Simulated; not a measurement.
Reactions of `[SiH3]BCBr`.

Gas-phase electronic energies from the program, PBE0-D4/def2-TZVP geometries. CCSD(T)/CBS adds triple-zeta CCSD(T) − MP2 to the extrapolated MP2 energy (def2 sets, frozen cores). This one scheme is used for every species. Functionals use def2-TZVPP. def2 core potentials past Kr. For Br, Ga, In, Sn outer-core shells are correlated without core-valence functions, which leaves a few kJ/mol of doubt a bond. Scalar relativity is left out up to krypton. One conformer a species, not always the lowest. Close contacts that the SMILES don't draw, and that count in the energies: Br···B 2.29 Å in `[SiH3]BCBr`; Br···B 2.32 Å in `BCBr`; Al···F 1.96 Å in `F[CH](F)[AlH2]`; Al···F 1.99 Å in `F[CH](F)[AlH][SiH3]`.

```json
{"reaction": "`[SiH3]BCBr` + `CN[SiH3]` → `CN([SiH3])B[SiH3]` + `CBr`", "B2PLYP (eV)": "-1.26", "HF/CBS(def2) (eV)": "-1.31", "PBE-D4 (eV)": "-1.19", "CCSD(T)/CBS(def2) (eV)": "-1.22"}
{"reaction": "`[SiH3]BCBr` + `[NH2][GaH][SiH3]` → `[SiH3][NH][GaH][SiH3]` + `BCBr`", "B2PLYP (eV)": "-0.72", "HF/CBS(def2) (eV)": "-0.90", "PBE-D4 (eV)": "-0.50", "CCSD(T)/CBS(def2) (eV)": "-0.67"}
{"reaction": "`[SiH3]BCBr` + `[OH][Al]([OH])[Br]` → `[OH][Al]([Br])[O][SiH3]` + `BCBr`", "B2PLYP (eV)": "-1.29", "HF/CBS(def2) (eV)": "-1.61", "PBE-D4 (eV)": "-0.96", "CCSD(T)/CBS(def2) (eV)": "-1.22"}
{"reaction": "`[SiH3]BCBr` + `F[CH](F)[AlH2]` → `F[CH](F)[AlH][SiH3]` + `BCBr`", "B2PLYP (eV)": "-0.19", "HF/CBS(def2) (eV)": "-0.23", "PBE-D4 (eV)": "-0.22", "CCSD(T)/CBS(def2) (eV)": "-0.17"}
{"reaction": "`[SiH3]BCBr` + `[OH][Zn][O][SiH3]` → `[SiH3][O][Zn][O][SiH3]` + `BCBr`", "B2PLYP (eV)": "-1.28", "HF/CBS(def2) (eV)": "-1.63", "PBE-D4 (eV)": "-0.93", "CCSD(T)/CBS(def2) (eV)": "-1.21"}
{"reaction": "`[SiH3]BCBr` + `C[NH][In]([Cl])[Cl]` → `CNBCBr` + `[SiH3][In]([Cl])[Cl]`", "B2PLYP (eV)": "-2.07", "HF/CBS(def2) (eV)": "-2.19", "PBE-D4 (eV)": "-2.01", "CCSD(T)/CBS(def2) (eV)": "-1.93"}
{"reaction": "`[SiH3]BCBr` + H–F → `FB[SiH3]` + `CBr`", "B2PLYP (eV)": "-1.26", "HF/CBS(def2) (eV)": "-1.61", "PBE-D4 (eV)": "-1.03", "CCSD(T)/CBS(def2) (eV)": "-1.05"}
{"reaction": "`[SiH3]BCBr` + `[OH][SnH]([F])[F]` → `[F][SnH]([F])[O][SiH3]` + `BCBr`", "B2PLYP (eV)": "-1.19", "HF/CBS(def2) (eV)": "-1.51", "PBE-D4 (eV)": "-0.86", "CCSD(T)/CBS(def2) (eV)": "-1.15"}
{"reaction": "`[SiH3]BCBr` + `BS` → `BSCB[SiH3]` + HBr", "B2PLYP (eV)": "0.16", "HF/CBS(def2) (eV)": "0.03", "PBE-D4 (eV)": "0.17", "CCSD(T)/CBS(def2) (eV)": "0.16"}
{"reaction": "`[SiH3]BCBr` + `OCS` → `[SiH3]BOCS` + `CBr`", "B2PLYP (eV)": "-1.39", "HF/CBS(def2) (eV)": "-1.58", "PBE-D4 (eV)": "-1.21", "CCSD(T)/CBS(def2) (eV)": "-1.26"}
```

Largest T1 diagnostic: 0.016, for `[OH][Zn][O][SiH3]`.

Wall times of runs on species here (2 to 15 atoms): PBE-D4/def2-TZVPP single point (25 runs), 0.2 to 7.5 s each on 2 to 4 threads, plus one NVIDIA H100 GPU for one of the runs; PBE0-D4/def2-TZVPP single point (25 runs), 0.15 to 5.5 s each on 2 to 4 threads, plus one NVIDIA H100 GPU for one of the runs; PBE0-D4/def2-TZVP relaxation (25 runs), 0.76 to 98 s each on 2 to 4 threads, plus one NVIDIA H100 GPU for one of the runs; PBE0-D4/def2-TZVP vibrational analysis (19 runs), 1.2 s to 2.8 min each on 2 to 4 threads, plus one NVIDIA H100 GPU for one of the runs; CCSD(T)/def2-TZVPP single point (23 runs), 0.25 s to 7.2 min each on 2 to 4 threads. They ran on various AMD EPYC, Arm Neoverse and Intel Xeon processors (where recorded). Some hosts and some GPUs were shared with other jobs. The program was a development build.
